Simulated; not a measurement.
Reactions of C$_{2}$H$_{5}$NSSi (`C[SiH](S)C#N`).

Isolated molecules relaxed with PBE0-D4/def2-TZVP; ΔE leaves out vibrations. CBS: MP2 limit from def2 TZ/QZ plus the TZ coupled-cluster correction, frozen cores. This one scheme is used for every species. Functionals use def2-TZVPP. B3LYP here is the variant with VWN-RPA as its local correlation; programs differ in this. For Ge outer-core shells are correlated without core-valence functions, which leaves a few kJ/mol of doubt a bond. Scalar relativity is left out up to krypton. Each species was taken in one conformer, which may not be the lowest.

| reaction | B2PLYP (kJ/mol) | ωB97M-V (kJ/mol) | B3LYP-D4 (kJ/mol) |
| --- | --- | --- | --- |
| `C[SiH](S)C#N` → `N[SiH2]C1=CS1` | 253 | 250 | 246 |
| `C[SiH](S)C#N` → `C#N` + `C[Si]S` | 207 | 208 | 205 |
| `C[SiH](S)C#N` + H₂ → `C[SiH2]C#N` + H₂S | 33 | 39 | 38 |
| `C[SiH](S)C#N` + `N[SiH3]` → `C[SiH](S)N[SiH3]` + `C#N` | -21 | -27 | -27 |
| `C[SiH](S)C#N` + GeH₄ → `C[SiH]([GeH3])C#N` + H₂S | 45 | 46 | 42 |

(1) Give the CCSD(T)/CBS values in the same order. (An estimate is asked.)

Largest T1 diagnostic: 0.014, for `C#N`.

## Answers

(1) The calculation gave: 246, 212, 40, -29, 42 kJ/mol.

Wall-clock times of runs on species here: PBE0-D4/def2-TZVP vibrational analysis (8 runs), 0.15 s to 5.5 min each. They ran on 2 to 4 threads of AMD EPYC 7R13 or Arm Neoverse V2 (where recorded). Some shared hosts; development build.
